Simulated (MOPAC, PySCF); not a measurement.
Ligand exchange on a metal centre used in film growth or etching (Ti CH3-Br). Gas-phase values, no solvent. One relaxed conformer stands for each flexible species; it need not be the lowest.

Quantity: redistribution energy (mixed species minus the weighted end members), in kJ/mol. Semi-empirical values (MOPAC) are differences of heats of formation.

Level 1: PBE-D3(BJ)/def2-TZVP // PBE-D3(BJ)/def2-SVP (PySCF)
Level 2: TPSSh-D3(BJ)/def2-TZVP // PBE-D3(BJ)/def2-SVP (PySCF)
Level 3: B3LYP/LANL2DZ // PBE-D3(BJ)/def2-SVP (PySCF)
Level 4: PM6 // PBE-D3(BJ)/def2-SVP (MOPAC)

```json
[
 {"species": "2 of 4 CH3 replaced by Br: [Ti(CH3)2(Br)2]", "level 1": "[?]", "level 2": "[?]", "level 3": "-37.99", "level 4": "-30.02"},
 {"species": "1 of 4 CH3 replaced by Br: [Ti(CH3)3(Br)]", "level 1": "[?]", "level 2": "-17.51", "level 3": "-26.85", "level 4": "-25.25"},
 {"species": "3 of 4 CH3 replaced by Br: [Ti(CH3)(Br)3]", "level 1": "-17.46", "level 2": "-21.02", "level 3": "-29.54", "level 4": "-21.58"}
]
```

**Question.** Fill in the missing entries.

**Answer.** 
- 2 of 4 CH3 replaced by Br: [Ti(CH3)2(Br)2], level 1: -21.62
- 2 of 4 CH3 replaced by Br: [Ti(CH3)2(Br)2], level 2: -25.80
- 1 of 4 CH3 replaced by Br: [Ti(CH3)3(Br)], level 1: -14.77
